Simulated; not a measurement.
Reactions of C₂H₈B₂O, SMILES `BB(C)OC`.

Calculated with an electronic-structure code (gas phase, PBE0-D4/def2-TZVP geometries, no zero-point term in ΔE). CCSD(T)/CBS is the MP2 limit (def2-TZVPP, def2-QZVPP) plus CCSD(T) − MP2 in def2-TZVPP, frozen cores. This one scheme is used for every species, atoms too. Functionals use def2-TZVPP. Open shells (•) are unrestricted, without spin–orbit coupling. Spin–orbit coupling would lower the free atoms: a little for B, C, O. Elements past krypton have def2 core potentials. Bonds to Ge, I are less sure, by a few kJ/mol each and by 10 to 20 or more in all where they break to atoms, as the def2 sets lack core-valence functions. Scalar relativity is left out up to krypton. One conformer a species, not always the lowest. Close contacts that the SMILES don't draw, and that count in the energies: I···B 2.66 Å in `BB(C)I`.

```json
{"reaction": "`BB(C)OC` + HI → `BB(C)I` + CH₃OH", "CCSD(T)/CBS(def2) (kJ/mol)": "35"}
{"reaction": "`BB(C)OC` + `[OH][GeH2][F]` → `B[O][GeH2][F]` + `CBOC`", "CCSD(T)/CBS(def2) (kJ/mol)": "-170"}
{"reaction": "`BB(C)OC` + HCl → `BB(C)Cl` + CH₃OH", "CCSD(T)/CBS(def2) (kJ/mol)": "33"}
{"reaction": "`BB(C)OC` + `N[SiH3]` → `CN[SiH3]` + `BB(C)O`", "CCSD(T)/CBS(def2) (kJ/mol)": "?"}
{"reaction": "`BB(C)OC` + `CN[SiH2]N` → `BN[SiH2]NC` + `CBOC`", "CCSD(T)/CBS(def2) (kJ/mol)": "?"}
{"reaction": "`BB(C)OC` → `CBBOC`", "CCSD(T)/CBS(def2) (kJ/mol)": "1"}
{"reaction": "`BB(C)OC` → `BCCBO`", "CCSD(T)/CBS(def2) (kJ/mol)": "-66"}
{"reaction": "`BB(C)OC` → `[CH2]` (triplet) + `BB(C)O`", "CCSD(T)/CBS(def2) (kJ/mol)": "?"}
{"reaction": "`BB(C)OC` → 2 B• + 2 C• + 8 H• + O•", "CCSD(T)/CBS(def2) (kJ/mol)": "4954"}
{"reaction": "`BB(C)OC` → `BCB(C)O`", "CCSD(T)/CBS(def2) (kJ/mol)": "-146"}
```

**Question.** Fill in the missing values. (Best estimate.)

**Answer.** The program gave: `BB(C)OC` + `N[SiH3]` → `CN[SiH3]` + `BB(C)O`: -9.6 kJ/mol; `BB(C)OC` + `CN[SiH2]N` → `BN[SiH2]NC` + `CBOC`: -173.0 kJ/mol; `BB(C)OC` → `[CH2]` (triplet) + `BB(C)O`: +384.9 kJ/mol.

Largest T1 diagnostic: 0.014, for B•.

Wall-clock times of runs on species here (2 to 14 atoms): PBE0-D4/def2-TZVPP single point (18 runs), 0.2 to 5.5 s each; MP2/def2-QZVPP single point (12 runs), 16 to 42 s each; PBE0-D4/def2-TZVP relaxation (18 runs), 0.65 s to 1.8 min each; PBE0-D4/def2-TZVP vibrational analysis (15 runs), 1.5 s to 2.8 min each. They ran on 2 to 4 threads of various AMD EPYC, Arm Neoverse and Intel Xeon processors (where recorded). Some hosts were shared with other jobs. The program was a development build.
